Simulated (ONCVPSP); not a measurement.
PBE ONCV dataset for erbium, fully relativistic all-electron reference.

erbium (Er), optimised norm-conserving Vanderbilt (ONCV), made with ONCVPSP 4.0.1 (PBE, fully relativistic). Core [Kr] 4d10, reference 4f12 5s2 5p6 6s1.5 6p0.5. Waves: 5s+6s: rc 1.90 bohr, ncon 4, nbas 7, qcut 5.9 1/bohr, 2 projectors; 5p+6p: rc 0.65 bohr, ncon 4, nbas 7, qcut 20.8 1/bohr, 2 projectors; d scattering state at 0.4 Ha: rc 1.75 bohr, ncon 4, nbas 7, qcut 5.7 1/bohr, 1 projector; 4f: rc 0.70 bohr, ncon 3, nbas 8, qcut 25.4 1/bohr, 3 projectors, debl 2.3 Ha. Local part: polynomial inside 0.55 bohr (lpopt 5, dvloc0 6 Ha). Core correction: none.

Open shells are filled in proportion to 2j + 1.

Q: Is a potential produced?

A: No. ONCVPSP 4.0.1 stopped with "ERROR pspot: first pseudo wave function has node, program will stop": the optimised pseudo-wave of the first projector has a node, so the radial equation cannot be inverted for a potential. It happened in the p channel.

The ONCVPSP run behind this lasted 6 s of wall time on one thread (processor not recorded).
